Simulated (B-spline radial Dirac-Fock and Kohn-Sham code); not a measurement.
# Binding energies of Cf⁷⁺

System: Cf⁷⁺ in the configuration [Rn] 5f5; nuclear rms radius 5.8435 fm (A = 251).

Method: Dirac-Fock energy differences between relaxed states, corrected for Breit and QED terms. Computed with an atomic code on a B-spline grid. Correlation and solid-state effects are left out. Energies are counted from the vacuum level.

All terms are in eV, carry their sign (relaxation lowers the binding energy) and add up to the binding energy; ⟨r⟩ is the mean radius of the orbital in the initial state.

| subshell | −ε (Koopmans) | relaxation | Gaunt | retardation | QED | binding energy | ⟨r⟩ (bohr) |
| --- | --- | --- | --- | --- | --- | --- | --- |
| K | 136084.1 | -108.25 | -664.87 | 64.79 | -321.63 | 135054.2 | 0.012 |
| L1 | 26336.9 | -63.58 | -83.73 | 6.68 | -55.51 | 26140.7 | 0.051 |
| L2 | 25432.3 | -69.96 | -140.30 | 12.61 | -6.15 | 25228.5 | 0.041 |
| L3 | 20161.4 | -62.44 | -85.67 | 21.18 | -7.64 | 20026.9 | 0.052 |
| M1 | 6955.4 | -35.16 | -17.04 | 1.40 | -13.01 | 6891.6 | 0.133 |
| M2 | 6542.5 | -36.95 | -28.32 | 2.03 | -1.83 | 6477.4 | 0.125 |
| M3 | 5296.6 | -32.83 | -16.75 | 4.37 | -2.10 | 5249.2 | 0.145 |
| M4 | 4656.2 | -36.82 | -12.55 | 1.25 | 0.87 | 4608.9 | 0.125 |
| M5 | 4414.9 | -35.51 | -8.84 | 1.37 | 0.29 | 4372.2 | 0.130 |
| N1 | 1966.2 | -15.61 | -4.04 | 0.33 | -3.53 | 1943.3 | 0.288 |
| N2 | 1775.0 | -15.86 | -6.83 | 0.46 | -0.40 | 1752.3 | 0.286 |
| N3 | 1435.7 | -13.75 | -3.61 | 1.07 | -0.50 | 1419.0 | 0.323 |
| N4 | 1133.8 | -14.18 | -2.14 | 0.17 | 0.27 | 1118.0 | 0.317 |
| N5 | 1072.6 | -13.58 | -1.23 | 0.21 | 0.13 | 1058.1 | 0.328 |
| N6 | 674.6 | -14.70 | 0.00 | -0.12 | 0.27 | 660.0 | 0.312 |
| N7 | 658.0 | -14.38 | 0.42 | -0.11 | 0.21 | 644.1 | 0.318 |
| O1 | 548.7 | -5.52 | -0.92 | 0.06 | -0.91 | 541.4 | 0.591 |
| O2 | 468.1 | -5.29 | -1.54 | 0.08 | -0.07 | 461.3 | 0.610 |
| O3 | 381.5 | -4.31 | -0.72 | 0.25 | -0.09 | 376.6 | 0.684 |
| O4 | 259.3 | -3.75 | -0.27 | 0.01 | 0.09 | 255.4 | 0.748 |
| O5 | 245.9 | -3.49 | -0.08 | 0.02 | 0.05 | 242.4 | 0.773 |
| O6,7 | 113.4 | -2.11 | 0.18 | -0.03 | 0.05 | 111.5 | 0.989 |
| P1 | 163.7 | -0.88 | -0.20 | 0.01 | -0.22 | 162.4 | 1.232 |
| P2 | 134.1 | -0.81 | -0.32 | 0.01 | -0.01 | 133.0 | 1.319 |
| P3 | 114.8 | -0.55 | -0.13 | 0.05 | -0.01 | 114.2 | 1.483 |

For the deepest level, K (1s), the Breit terms make up -0.444 % of the binding energy, QED -0.238 % and orbital relaxation -0.080 %.

Spin-orbit splittings: 2p 5201.6 eV, 3p 1228.1 eV, 3d 236.7 eV, 4p 333.4 eV, 4d 59.84 eV, 4f 15.87 eV, 5p 84.62 eV, 5d 13.03 eV.

Going to the tabulated ground configuration of the next ion removes an electron from O6,7 (5f), computed at 111.5 eV. NIST lists 112.9 ± 2.1 eV as the ionisation energy of this species (theoretical), +1.44 eV from the computed value, within the stated uncertainty.
